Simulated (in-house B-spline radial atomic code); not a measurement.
Ionisation energies with and without relativity, with size and susceptibility from the Dirac run. Dirac energy differences include first-order Breit, QED and recoil terms. NIST's values go from ground level to ground level; the uncertainty of those that are theory runs from under 0.1 % in few-electron ions to several per cent in heavy many-electron ones. Computed with an all-electron radial atomic-structure program (B-spline basis): non-relativistic Hartree-Fock and Dirac-Hartree-Fock, averages of the configuration (point nuclei without relativity, finite nuclei with it).

| ion | configuration | configuration after | ionisation non-relativistic (eV) | ionisation Dirac Breit and QED (eV) | tabulated value (eV) | tabulated kind | radius at density 0.001 (bohr) | diamagnetic susceptibility (10⁻⁶ cm³/mol) |
| --- | --- | --- | --- | --- | --- | --- | --- | --- |
| Ni+ | [Ar] 3d9 | [Ar] 3d8 | 16.784 | 16.612 | 18.16884 | measured | 3.226 | -15.169 |
| Rb+ | [Ar] 3d10 4s2 4p6 | [Ar] 3d10 4s2 4p5 | 26.556 | 26.570 | 27.28954 | measured | 3.629 | -24.897 |
| Pm+ | [Xe] 4f5 6s1 | [Xe] 4f5 | 9.664 | 10.119 | 10.938 | semi-empirical | 4.61 | -48.402 |
| Md+ | [Rn] 5f13 7s1 | [Rn] 5f13 | 9.751 | 11.679 | 12.4 | semi-empirical | 4.39 | -52.916 |

Timing: 16 timed runs behind this took 0.05 to 2.3 s of wall time each (median 0.76 s), on one thread (processor not recorded).
